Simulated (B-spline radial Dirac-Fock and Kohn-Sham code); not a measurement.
**X-ray scattering factor of Th⁸⁰⁺**

System: thorium as Th⁸⁰⁺, configuration [He] 2s2 2p6.

The run's input, task.json:

```json
{"items": [{
  "Z": 90,
  "q": 80,
  "cfg": [[1, 0, 2], [2, 0, 2], [2, 1, 6]],
  "A": 232,
  "rrms": 5.7848,
  "do": ["scatter"],
  "s": [0.0, 0.05, 0.1, 0.15, 0.2, 0.25, 0.3, 0.35, 0.4, 0.45, 0.5, 0.6, 0.7, 0.8, 0.9, 1.0, 1.1, 1.2, 1.4, 1.6, 1.8, 2.0, 2.5, 3.0, 3.5, 4.0, 5.0, 6.0],
  "pz": [0, 0.1, 0.14, 0.21, 0.3, 0.43, 0.63, 0.91, 1.3, 1.9, 2.7, 3.9, 5.7, 8.2, 12.0, 17.0, 25.0, 36.0, 51.0, 74.0, 110.0],
  "hv_scatter": [10000, 17479.3, 20000, 30000, 50000, 200000, 500000, 1000000]
}]}
```

Launch: `python xray_run.py task.json out`

Level of theory: configuration-average Dirac-Fock orbitals; a radial finite-basis atomic code. f₀ is the Fourier transform of the spherical electron density, S the Waller-Hartree incoherent function, and s = sin θ/λ.

```
s (Å⁻¹)      f₀      S
      0  10.000  0.000
   0.05   9.999  0.001
    0.1   9.998  0.003
   0.15   9.995  0.006
    0.2   9.991  0.010
   0.25   9.986  0.016
    0.3   9.981  0.023
   0.35   9.973  0.031
    0.4   9.965  0.041
   0.45   9.956  0.052
    0.5   9.946  0.064
    0.6   9.922  0.092
    0.7   9.895  0.125
    0.8   9.863  0.162
    0.9   9.827  0.205
      1   9.787  0.252
    1.1   9.743  0.303
    1.2   9.695  0.359
    1.4   9.588  0.484
    1.6   9.466  0.624
    1.8   9.331  0.779
      2   9.183  0.947
    2.5   8.765  1.416
      3   8.290  1.937
    3.5   7.775  2.487
      4   7.238  3.046
      5   6.154  4.131
      6   5.139  5.100
```

f₀ starts at the number of electrons, 10. The sum of ⟨r²⟩ over the electrons is 0.02941 bohr².

Values without a named source are computed, but for edge energies of neutral atoms, which are taken from tables.
